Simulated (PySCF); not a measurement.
# Magnetisability: `CC(=O)/N=C\C(C)=C/Cl`, C$_{6}$H$_{8}$ClNO

Geometry:
| atom | x (Å) | y (Å) | z (Å) |
| --- | --- | --- | --- |
| C1 | 2.587 | -0.679 | -0.156 |
| C2 | 1.701 | 0.359 | 0.510 |
| O3 | 1.804 | 0.678 | 1.673 |
| N4 | 0.930 | 1.015 | -0.385 |
| C5 | -0.283 | 1.079 | -0.712 |
| C6 | -1.381 | 0.279 | -0.185 |
| C7 | -1.082 | -0.718 | 0.891 |
| C8 | -2.634 | 0.441 | -0.631 |
| Cl9 | -3.110 | 1.547 | -1.848 |
| H10 | 3.464 | -0.174 | -0.555 |
| H11 | 2.910 | -1.401 | 0.589 |
| H12 | 2.069 | -1.175 | -0.973 |
| H13 | -0.539 | 1.800 | -1.484 |
| H14 | -0.374 | -1.463 | 0.529 |
| H15 | -0.625 | -0.218 | 1.744 |
| H16 | -1.986 | -1.224 | 1.217 |
| H17 | -3.458 | -0.134 | -0.235 |

Method used: GIAO HF/pcSseg-1 magnetisability, rotational g tensor and spin-rotation constants, non-relativistic, gas phase (PySCF). Geometry: GFN2-xTB.

Q: What are the magnetisability and the molar susceptibility?

A: Isotropic -1343 × 10⁻³⁰ J/T², or -80.9 × 10⁻⁶ cm³/mol; principal values -1501, -1311, -1218 × 10⁻³⁰ J/T², anisotropy 250 × 10⁻³⁰ J/T² (root of half the summed squared differences of the principal values). The susceptibility is in cgs units.

Q: Split it along the inertial axes a, b, c into diamagnetic and paramagnetic parts about the centre of mass, with the quadrupole moment.

A: 
```csv
axis,χ (10⁻⁶ cm³/mol),diamagnetic (10⁻⁶ cm³/mol),paramagnetic (10⁻⁶ cm³/mol),summed x² of all electrons (Å²),quadrupole Θ (D Å)
a,-74.0,-494.2,420.2,414.7,-6.83
b,-78.8,-1932.3,1853.4,75.7,+8.42
c,-89.8,-2080.6,1990.8,40.8,-1.58
```
Anisotropies 2χaa − χbb − χcc = +20.7 and 2χbb − χaa − χcc = +6.2 × 10⁻⁶ cm³/mol. Θ is traceless in Buckingham's convention.

Q: And the rotational g tensor?

A: 
```csv
axis,rotational constant (GHz),g,nuclear part,electronic part
a,3.3302,-0.0539,0.6036,-0.6574
b,0.6208,-0.0112,0.5293,-0.5405
c,0.5783,-0.0059,0.5349,-0.5408
```
Asymmetric top; isotopes 12C, 35Cl, 1H, 14N, 16O; no vibrational averaging.

The PySCF run behind this (17 atoms in its input) took 36 s of wall time on one thread of Arm Neoverse N1, with a peak memory of 0.89 GiB. The host was shared with other jobs.
